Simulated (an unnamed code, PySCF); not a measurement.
Positional isomers: styrene silyl+mercapto. Gas-phase values, no solvent. One relaxed conformer stands for each flexible species; it need not be the lowest. Strings in code marks are SMILES.

Quantity: electronic energy of isomers of C8H10SSi relative to `C=C(S)c1cccc([SiH3])c1` (C–C–S–H torsion 11°, S–C–C–C torsion 39°), in kcal/mol. The restricted reference of `C=C(S)c1cccc([SiH3])c1`, `C=C([SiH3])c1ccc(S)cc1`, `C=C([SiH3])c1cccc(S)c1` and `C=Cc1ccc([SiH3])cc1S` is unstable towards unrestricted orbitals.

Level 1: frozen-core MP2/cc-pVDZ // B3LYP-D3(BJ)/def2-SVP (unnamed code)
Level 2: PBE/6-31G* // B3LYP-D3(BJ)/def2-SVP (PySCF)
Level 3: HF/6-31G* // B3LYP-D3(BJ)/def2-SVP (PySCF)
Level 4: HF/cc-pVDZ // B3LYP-D3(BJ)/def2-SVP (unnamed code)

```tsv
species	level 2	level 3	level 4
`C=Cc1ccc([SiH3])cc1S` (C–C–C–C torsion 32°, C–C–S–H torsion 44°)	0.45	0.82	0.74
`C=C([SiH3])c1cccc(S)c1` (Si–C–C–C torsion 38°, C–C–S–H torsion 178°)	0.36	0.37	0.46
`C=C([SiH3])c1ccc(S)cc1` (Si–C–C–C torsion -148°, C–C–S–H torsion -2°)	0.09	0.70	0.73
```

Problem. What does level 1 give for each?

Solution. 
- `C=Cc1ccc([SiH3])cc1S` (C–C–C–C torsion 32°, C–C–S–H torsion 44°): 0.33
- `C=C([SiH3])c1cccc(S)c1` (Si–C–C–C torsion 38°, C–C–S–H torsion 178°): 0.75
- `C=C([SiH3])c1ccc(S)cc1` (Si–C–C–C torsion -148°, C–C–S–H torsion -2°): 0.92
